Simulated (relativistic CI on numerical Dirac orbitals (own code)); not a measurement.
What each ingredient does to the levels of Fl66+

Base calculation: Dirac-Coulomb-Breit CI, separate exchange-only KLI orbitals for each configuration, QED by a radiative potential, unscaled Slater integrals.

CI space (outside the closed core [Ar] 3d10): 4s²4p⁶4d¹⁰4f², 4s²4p⁶4d⁹4f³, 4s²4p⁶4d¹⁰4f5s, 4s²4p⁵4d¹⁰4f³, 4s²4p⁶4d¹⁰5s², 4s²4p⁶4d¹⁰4f5p, 4s²4p⁶4d⁹4f²5s, 4s4p⁶4d¹⁰4f³, 4s²4p⁶4d¹⁰5s5p, 4s²4p⁶4d¹⁰4f5d, 4s²4p⁶4d⁹4f²5p, 4s²4p⁶4d¹⁰4f5f, 4s²4p⁶4d¹⁰4f5g, 4s²4p⁶4d¹⁰5p5d, 4s²4p⁵4d¹⁰4f²5s, 4s²4p⁶4d¹⁰4f6s, 4s²4p⁶4d¹⁰4f6p, 4s²4p⁶4d¹⁰4f6d, 4s²4p⁶4d¹⁰4f6g, 4s4p⁶4d¹⁰4f5s², 4s²4p⁶4d¹⁰4f7s, 4s²4p⁶4d¹⁰5s5d, 4s²4p⁶4d⁹5s²5d, 4s²4p⁶4d¹⁰5p², 4s²4p⁶4d⁹5s5p², 4s²4p⁶4d¹⁰5d², 4s²4p⁶4d⁹5s5d². Double excitations out of closed p, d and f shells are left out; levels of such configurations are missing from the list, as are those of other unlisted configurations, and high levels can miss mixing partners.

Variants: (1) configuration mixing switched off. Shifts of the energy above 4s²4p⁶4d¹⁰4f² ³H4, in eV, for the lowest level and the first level of each name with at least 55 % of one term (blank where a level changes its place among those of its configuration and J or its character, or is not in the variant):

| Level | Base | Δ(1) |
| --- | --- | --- |
| 4s²4p⁶4d¹⁰4f² ³H4 | 0.000 | 0.000 |
| 4s²4p⁶4d¹⁰4f² ³F2 | 7.019 | +0.255 |
| 4s²4p⁶4d¹⁰4f² ³P0 | 25.317 | +0.447 |
| 4s²4p⁶4d¹⁰4f² ³H5 | 49.481 | +0.001 |
| 4s²4p⁶4d¹⁰4f² ³F3 | 53.500 | +0.149 |
| 4s²4p⁶4d¹⁰4f² ¹I6 | 61.639 | +0.209 |
| 4s²4p⁶4d¹⁰4f² ³P1 | 67.310 | +0.512 |
| 4s²4p⁶4d¹⁰4f² ³H6 | 102.873 | +0.066 |
| 4s²4p⁶4d¹⁰4f² ³F4 | 104.153 | +0.074 |
| 4s²4p⁶4d¹⁰4f² ¹S0 | 132.091 | +0.319 |
| 4s²4p⁶4d⁹4f³ ⁵G°2 | 406.744 | -0.145 |

At this charge energies of transitions that change n are usually good to better than 1 %, and those within a shell (Δn = 0) to a few per cent.

Ionisation energy from the two ground configurations alone: base 4508.46 eV.

LS names give the leading component of a level, which can be under half, so a name can repeat, a term be missing and a line seem to break the LS rules.

Cost: two timed runs behind this needed 3.2 s of wall time each, on one thread of AMD EPYC 7R43 (Zen 3). The hosts were shared, so the times are rough.
